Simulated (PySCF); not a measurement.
A side-by-side comparison of computed properties.

First species: C₆H₃NO₂.
SMILES: `C=C1C(C#N)=C1OC=O`

Second species: C6H10N2O.
SMILES: `Cc1cnn(c1OC)C`

Levels: PBE0/pcSseg-1 for dipole moment, HOMO energy, LUMO energy and HOMO–LUMO gap; GFN2-xTB for rotational constant A and rotational constant C. Geometries: GFN2-xTB. Each species is one conformer at its optimised geometry, gas phase, non-relativistic unless stated; the electronic structure was computed with PySCF and density fitting.

Dipoles, sizes and rotational constants follow the conformer. The torsions of the flexible species, by atom-mapped SMILES:
- `[CH2:1]=[C:2]1[C:3]([C:4]#[N:5])=[C:6]1[O:7][CH:8]=[O:9]`: C3–C6–O7–C8 0°, C6–O7–C8–O9 0°
- `[CH3:1][O:2][c:3]1[c:4]([CH3:5])[cH:6][n:7][n:8]1[CH3:9]`: C1–O2–C3–C4 -6°

| property | column X | column Y |
| --- | --- | --- |
| dipole moment | 3.15 D | 4.84 D |
| HOMO energy | -6.06 eV | -6.88 eV |
| LUMO energy | 0.99 eV | -2.42 eV |
| HOMO–LUMO gap | 7.05 eV | 4.46 eV |
| rotational constant A | 2.199 GHz | 1.988 GHz |
| rotational constant C | 0.997 GHz | 0.866 GHz |

(1) Which column belongs to which species?

(2) How does each property change from the first species to the second?

Answers

(1) Column X is the second species and column Y the first. The first has 12 atoms and 62 electrons, the second 19 and 68.

(2) dipole moment -1.69 D; HOMO energy +0.82 eV; LUMO energy +3.41 eV; HOMO–LUMO gap +2.59 eV; rotational constant A +0.211 GHz; rotational constant C +0.131 GHz.

On the first: In atomic units the dipole is 1.91 e·bohr (1 au = 2.5417 D).

On the second: The dipole matches unit charges of opposite sign 0.66 Å apart (1 e·Å = 4.8032 D).

Cost: of two timed runs behind this (PBE0/pcSseg-1 NMR shielding; inputs of 12 to 19 atoms), the shorter needed 19 s of wall time and the longer 35 s, on one thread of Arm Neoverse V1 (where recorded). Some hosts were shared, so the times are rough.
